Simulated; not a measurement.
Reactions of `BC(O)O`.

Isolated molecules relaxed with PBE0-D4/def2-TZVP; ΔE leaves out vibrations. CCSD(T)/CBS adds triple-zeta CCSD(T) − MP2 to the extrapolated MP2 energy (def2 sets, frozen cores). This one scheme is used for every species. DFT in def2-TZVPP. For Ge outer-core shells are correlated without core-valence functions, which leaves a few kJ/mol of doubt a bond. Scalar relativity is left out up to krypton. Each species was taken in one conformer, which may not be the lowest. Close contacts that the SMILES don't draw, and that count in the energies: O···B 1.66 Å in `BC(O)O`; O···B 1.65 Å in `BC(O)OC`.

```csv
reaction,ωB97M-V (kJ/mol)
`BC(O)O` + `BS` → `BSC(O)O` + BH₃,44
`BC(O)O` + CH₃OH → `BC(O)OC` + H₂O,-17
`BC(O)O` + `BNCC` → `BN(B)CC` + `OCO`,-103
`BC(O)O` + `FC1N[SiH2]1` → `BN1[SiH2]C1F` + `OCO`,-137
`BC(O)O` + `[OH][GeH2][F]` → `B[O][GeH2][F]` + `OCO`,-143
`BC(O)O` + NH₃ → `NC(O)O` + BH₃,27
`BC(O)O` + GeH₄ → `B[CH](O)[GeH3]` + H₂O,-41
`BC(O)O` + `CC[SiH2]F` → `B[SiH](F)CC` + `OCO`,27
`BC(O)O` + `[SiH3][SiH2]N[SiH2]Cl` → `BN([SiH2][SiH3])[SiH2]Cl` + `OCO`,-127
`BC(O)O` + `O[Si](O)(O)O` → `BO[Si](O)(O)O` + `OCO`,-134
```

Problem. Give the CCSD(T)/CBS values in the same order. (An estimate is asked.)

Solution. The program gave: 38, -22, -111, -143, -149, 24, -54, 17, -134, -139 kJ/mol.

Largest T1 diagnostic: 0.015, for `BS`.

Wall-clock times of runs on species here: PBE0-D4/def2-TZVP vibrational analysis (19 runs), 0.8 s to 6.3 min each. They ran on 2 to 4 threads of various AMD EPYC and Arm Neoverse processors (where recorded), plus one NVIDIA H100 GPU for one of the runs. Some shared hosts and GPUs; development build.
